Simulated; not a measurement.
Reactions of CH5FOSiTe (`O[SiH2]C(F)[TeH]`).

Calculated with an electronic-structure code (gas phase, PBE0-D4/def2-TZVP geometries, no zero-point term in ΔE). CCSD(T)/CBS adds triple-zeta CCSD(T) − MP2 to the extrapolated MP2 energy (def2 sets, frozen cores). This one scheme is used for every species. def2 core potentials past Kr. For Ga, Ge, Sn, Te outer-core shells are correlated without core-valence functions, which leaves a few kJ/mol of doubt a bond. Scalar relativity is left out up to krypton. One conformer a species, not always the lowest.

(1) Order these by ΔE at CCSD(T)/CBS, lowest first. (An estimate is asked.)
A. `O[SiH2]C(F)[TeH]` + `C[NH][GeH3]` → `C[N]([GeH3])[SiH2]O` + `FC[TeH]`
B. `O[SiH2]C(F)[TeH]` + `C[O][SnH2][NH2]` → `[NH2][SnH2][SiH2]O` + `COC(F)[TeH]`
C. `O[SiH2]C(F)[TeH]` + `N=C([SiH3])Cl` → `N=C([SiH3])[TeH]` + `O[SiH2]C(F)Cl`
D. `O[SiH2]C(F)[TeH]` + H₂ → `FC[TeH]` + `O[SiH3]`
E. `O[SiH2]C(F)[TeH]` + `[SiH3][GaH][SH]` → `O[SiH2][GaH][SiH3]` + `FC(S)[TeH]`
F. `O[SiH2]C(F)[TeH]` + `OB(O)F` → `O[SiH2]B(O)F` + `OC(F)[TeH]`
G. `O[SiH2]C(F)[TeH]` + `[OH][GeH2][OH]` → `O[SiH2][O][GeH2][OH]` + `FC[TeH]`

Largest T1 diagnostic: 0.014, for `[SiH3][GaH][SH]`.

## Answers

(1) G (-1.38 eV), A (-0.85 eV), D (-0.20 eV), C (+0.17 eV), B (+0.43 eV), E (+1.58 eV), F (+2.10 eV).

Wall times of runs on species here: PBE0-D4/def2-TZVP vibrational analysis (13 runs), 0.15 s to 4.1 min each. They ran on 2 to 4 threads of various AMD EPYC, Arm Neoverse and Intel Xeon processors (where recorded). Some shared hosts; development build.
